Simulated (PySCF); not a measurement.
CAuClO, charge -1, sextet, geometry from GFN2-xTB of the parent state (such geometries of metal compounds can be far from the true shape) (the multiplicity is a formal guess) (core potentials on Au).

Here is a job for PySCF.
```python
from pyscf import gto, scf

mol = gto.Mole()
mol.atom = '''
    Au    0.001880   -0.017100    0.017468
    Cl   -0.206774    1.681418   -1.518866
    O     0.289952   -2.337265    2.088442
    C     0.174507   -1.422516    1.288871
'''
mol.basis = 'def2-tzvp'
mol.ecp = {'Au': 'def2-tzvp'}
mol.charge = -1
mol.spin = 5
mol.verbose = 5
mol.build()

mf = scf.UHF(mol)
mf = mf.density_fit(auxbasis='def2-universal-jkfit')
mf.kernel()
```

**Question.** What is the computed total energy (DF-HF/def2-TZVP (PySCF))?

**Answer.** -706.669750 Ha

**Question.** What is the computed nuclear repulsion energy (DF-HF/def2-TZVP)?

**Answer.** 178.7035 Eh

**Question.** Predict the HOMO energy from DF-HF/def2-TZVP.

**Answer.** -0.77 eV

**Question.** Give the Mulliken (on the basis functions themselves) charges in atom order at the level DF-HF/def2-TZVP.

**Answer.** Au1 0.10, Cl2 -0.29, O3 -0.37, C4 -0.44

**Question.** Give the <S^2> at the level DF-HF/def2-TZVP.

**Answer.** 8.803

**Question.** Estimate the number of basis functions that DF-HF/def2-TZVP returns for this input.

**Answer.** 139

These values belong to the state on which the SCF converged, which isn't shown to be the lowest.
